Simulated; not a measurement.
Gas-phase electronic energies from the program, PBE0-D4/def2-TZVP geometries. CCSD(T)/CBS is the MP2 limit (def2-TZVPP, def2-QZVPP) plus CCSD(T) − MP2 in def2-TZVPP, frozen cores. DFT in def2-TZVPP. HSE06 is defined as in plane-wave codes. Each species was taken in one conformer, which may not be the lowest.

`B[SiH2]C=N` → `CN1B[SiH2]1`  (isomerisation)

| level | ΔE (kJ/mol) |
| --- | --- |
| B97M-V | -172.8 |
| r2SCANh | -179.9 |
| HSE06 | -180.6 |
| SCS-MP2/def2-TZVPP | -168.5 |

Problem. What does CCSD(T)/CBS give? (Estimate.)

Solution. The program gave: -167.9 kJ/mol. The listed levels differ from it by -4.9, -12.0, -12.7, -0.6 kJ/mol.

Problem. What do rigid-rotor, harmonic-oscillator terms from PBE0-D4/def2-TZVP frequencies (298.15 K, 1 bar) make of the CCSD(T)/CBS value? (Estimate.)

Solution. The calculation gave: ΔZPE = +14.1 kJ/mol, ΔH = -156.6 kJ/mol, ΔS = -26 J/(mol·K), ΔG = -149.0 kJ/mol.

Largest T1 diagnostic among the species: 0.014.

From r2SCAN to r2SCAN0 (25 % exact exchange), in def2-TZVPP and without D4, ΔE moves by −5.5 kJ/mol. In def2-TZVPP, CCSD(T) changes the Hartree–Fock value by −29.6 kJ/mol (the triples alone add −3.0 kJ/mol) and MP2 changes it by −49.1 kJ/mol. Leaving LDA and LC-ωPBE aside and taking each functional with its dispersion term where it has one, the values, not all of them listed here, spread over 29.0 kJ/mol, from PBE-QIDH to BLYP-D4. LDA lies −38.4 kJ/mol from PBE without D4.

CCSD(T)/CBS has its own doubt, a few kJ/mol and more with outer-core shells, so smaller differences from it don't rank the levels.

Wall times of runs on species here (10 atoms): BLYP-D4/def2-TZVPP single point (2 runs), 2 to 2.4 s each; LC-wPBE/def2-TZVPP single point (2 runs), 2.6 to 2.7 s each; B97M-V/def2-TZVPP single point (2 runs), 10 to 11 s each; MP2/def2-QZVPP single point (2 runs), 19 to 21 s each; CCSD(T)/def2-TZVPP single point (2 runs), 62 to 63 s each; PBE0-D4/def2-TZVP vibrational analysis (2 runs), 1.9 to 2 min each. They ran on 2 threads of Arm Neoverse V2. The hosts were shared, and the program was a development build.
